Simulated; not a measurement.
Consider the ligand exchange at a B–N bond: `CB(N)[SiH3]` + H₂S → `CB([SiH3])S` + NH₃.

Isolated molecules relaxed with PBE0-D4/def2-TZVP; ΔE leaves out vibrations. CBS: MP2 limit from def2 TZ/QZ plus the TZ coupled-cluster correction, frozen cores. This one scheme is used for every species. One conformer a species, not always the lowest.

`CB(N)[SiH3]`:

Cartesian coordinates in Å:
```
C -1.028 -1.006 0.758
B 0.114 -0.026 0.300
N 1.106 0.364 1.195
Si 0.191 0.705 -1.590
H -1.041 -1.905 0.133
H -0.944 -1.324 1.802
H -2.012 -0.543 0.626
H 1.859 0.988 0.958
H 1.137 0.043 2.150
H -1.043 1.471 -1.936
H 0.309 -0.389 -2.598
H 1.352 1.622 -1.797
```

H₂S:

Cartesian coordinates in Å:
```
S 0.421 -0.213 -0.402
H -0.836 -0.569 -0.097
H 0.415 0.782 0.499
```

`CB([SiH3])S`:

```xyz
11

C    -0.009    0.986   -1.112
B    -0.283    0.235    0.231
Si    0.616   -1.526    0.657
S    -1.384    0.838    1.487
H    -0.250    0.336   -1.962
H     1.061    1.200   -1.208
H    -0.558    1.924   -1.232
H     0.229   -2.081    1.983
H     2.098   -1.357    0.639
H     0.276   -2.536   -0.387
H    -1.796    1.982    0.904
```

NH₃:

```xyz
4

N     0.203   -0.196    0.002
H     0.246    0.382   -0.828
H    -0.721   -0.611    0.027
H     0.272    0.424    0.799
```

```csv
species,MP2/def2-SVP energy (Eh)
`CB(N)[SiH3]`,-410.96241
H₂S,-398.70951
`CB([SiH3])S`,-753.31814
NH₃,-56.33509
```

Task: Work out ΔE.

Result: ΔE = (-753.31814) + (-56.33509) − (-410.96241) − (-398.70951) = 0.01869 Eh = +11.7 kcal/mol. CCSD(T)/CBS gives +9.2 kcal/mol.

Largest T1 diagnostic among the species: 0.014.

At CCSD(T), def2-SVP lies +3.0 kcal/mol from the extrapolated value and def2-TZVPP +0.6 kcal/mol. From BLYP to BHLYP (50 % exact exchange), in def2-TZVPP and without D4, ΔE moves by +0.9 kcal/mol.

Wall times of runs on species here (3 to 12 atoms): PBE0-D4/def2-TZVPP single point (4 runs), 0.25 to 5 s each; CCSD(T)/def2-SVP single point (4 runs), 0.15 to 6.5 s each; PBE0-D4/def2-TZVP relaxation (4 runs), 0.6 to 54 s each; PBE0-D4/def2-TZVP vibrational analysis (4 runs), 2.9 s to 3.9 min each; CCSD(T)/def2-TZVPP single point (4 runs), 0.3 s to 12 min each. They ran on 2 threads of various AMD EPYC and Arm Neoverse processors (where recorded). Some hosts were shared with other jobs. The program was a development build.
